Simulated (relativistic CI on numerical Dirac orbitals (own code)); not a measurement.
Electric-dipole lines of Og⁶¹⁺

Method of calculation: Dirac-Coulomb-Breit CI, orbitals from a KLI potential per configuration, QED by a radiative potential, unscaled Slater integrals (own radial code, finite nucleus).

Configuration list (outside the closed core [Ar] 3d10): 4s2 4p6 4d10 4f11, 4s2 4p6 4d9 4f12, 4s2 4p6 4d8 4f13, 4s2 4p6 4d10 4f10 5s, 4s2 4p6 4d10 4f9 5s2, 4s2 4p5 4d10 4f12, 4s2 4p6 4d10 4f10 5p, 4s2 4p6 4d10 4f9 5s 5p, 4s2 4p6 4d9 4f11 5s, 4s2 4p6 4d9 4f10 5s2, 4s2 4p6 4d8 4f12 5s, 4s2 4p4 4d10 4f13, 4s2 4p6 4d10 4f9 5p2, 4s 4p6 4d10 4f12, 4s2 4p5 4d9 4f13, 4s2 4p6 4d10 4f10 6s, 4p6 4d10 4f13, 4s 4p6 4d9 4f13, 4s 4p5 4d10 4f13, 4s 4p6 4d10 4f11 5s, 4p6 4d10 4f12 5s, 4p6 4d10 4f12 5p, 4p6 4d10 4f11 5s2. Levels of other configurations are missing.

| λ vac (Å) | Lower | Upper | A (s⁻¹) | E lower (10³ cm⁻¹) | E upper (10³ cm⁻¹) |
| --- | --- | --- | --- | --- | --- |
| 17.717 | 4s2 4p6 4d10 4f11 4I°_13/2 [7] | 4s2 4p6 4d9 4f12 4G_11/2 [381] | 4.56e+12 | 404.2 | 6048.7 |
| 17.840 | 4s2 4p6 4d10 4f11 2K°_15/2 [11] | 4s2 4p6 4d9 4f12 2I_13/2 [390] | 7.48e+12 | 477.5 | 6082.9 |
| 17.918 | 4s2 4p6 4d10 4f11 2H°_11/2 [9] | 4s2 4p6 4d9 4f12 4G_11/2 [381] | 3.29e+12 | 467.8 | 6048.7 |
| 20.859 | 4s2 4p6 4d10 4f11 4I°_15/2 [1] | 4s2 4p6 4d9 4f12 4H_13/2 [90] | 9.48e+12 | 0.0 | 4794.0 |
| 20.942 | 4s2 4p6 4d10 4f11 2H°_11/2 [3] | 4s2 4p6 4d9 4f12 2G_9/2 [106] | 7.28e+12 | 76.1 | 4851.3 |
| 21.106 | 4s2 4p6 4d10 4f11 2H°_9/2 [8] | 4s2 4p6 4d9 4f12 2G_7/2 [176] | 3.19e+12 | 454.9 | 5192.9 |
| 21.154 | 4s2 4p6 4d10 4f11 4I°_13/2 [7] | 4s2 4p6 4d9 4f12 4H_11/2 [159] | 5.15e+12 | 404.2 | 5131.5 |
| 21.155 | 4s2 4p6 4d10 4f11 4G°_9/2 [13] | 4s2 4p6 4d9 4f12 4F_7/2 [197] | 4.47e+12 | 508.0 | 5235.1 |
| 21.180 | 4s2 4p6 4d10 4f11 2H°_11/2 [9] | 4s2 4p6 4d9 4f12 4F_9/2 [175] | 5.13e+12 | 467.8 | 5189.3 |
| 21.185 | 4s2 4p6 4d10 4f11 2G°_9/2 [2] | 4s2 4p6 4d9 4f12 2F_7/2 [81] | 6.42e+12 | 51.9 | 4772.2 |
| 21.188 | 4s2 4p6 4d10 4f11 2F°_7/2 [6] | 4s2 4p6 4d9 4f12 2D_5/2 [123] | 6.43e+12 | 197.3 | 4916.8 |
| 21.239 | 4s2 4p6 4d10 4f11 2D°_5/2 [5] | 4s2 4p6 4d9 4f12 2P_3/2 [113] | 5.54e+12 | 157.6 | 4865.9 |
| 21.263 | 4s2 4p6 4d10 4f11 2K°_15/2 [11] | 4s2 4p6 4d9 4f12 2I_13/2 [172] | 5.49e+12 | 477.5 | 5180.6 |
| 21.350 | 4s2 4p6 4d10 4f11 2I°_13/2 [16] | 4s2 4p6 4d9 4f12 2I_11/2 [190] | 3.39e+12 | 537.0 | 5220.8 |
| 21.455 | 4s2 4p6 4d10 4f11 2L°_17/2 [18] | 4s2 4p6 4d9 4f12 2K_15/2 [186] | 4.63e+12 | 552.9 | 5213.9 |
| 21.480 | 4s2 4p6 4d10 4f11 2G°_9/2 [2] | 4s2 4p6 4d9 4f12 2G_9/2 [69] | 4.84e+12 | 51.9 | 4707.5 |
| 21.572 | 4s2 4p6 4d10 4f11 2F°_7/2 [6] | 4s2 4p6 4d9 4f12 2F_7/2 [101] | 3.42e+12 | 197.3 | 4832.9 |
| 21.803 | 4s2 4p6 4d10 4f11 2H°_11/2 [3] | 4s2 4p6 4d9 4f12 2H_11/2 [64] | 3.87e+12 | 76.1 | 4662.7 |
| 21.852 | 4s2 4p6 4d10 4f11 4I°_15/2 [1] | 4s2 4p6 4d9 4f12 4I_15/2 [60] | 3.17e+12 | 0.0 | 4576.3 |
| 22.040 | 4s2 4p6 4d10 4f11 2I°_13/2 [16] | 4s2 4p6 4d9 4f12 2I_13/2 [151] | 2.40e+12 | 537.0 | 5074.3 |

Terms are leading LS components. Brackets give the number of a level in order of energy, since labels repeat. The list gives strong lines, with weight on those to low levels, without lines whose two gauges differ by over a factor of 2.5, among the lowest 400 of 9843 levels, so that lines to higher ones, which can be the strongest, are missing. Levels whose partners in the same complex of configurations lie outside the list can be far off, and so can their lines. Rates are taken at the computed energies, electric ones in the length gauge.

At this charge energies of transitions that change n are usually good to better than 1 %, and those within a shell (Δn = 0) to a few per cent.

LS names give the leading component of a level, which can be under half, so a name can repeat, a term be missing and a line seem to break the LS rules.

Timing: the run behind this took 17 s on one thread (processor not recorded).
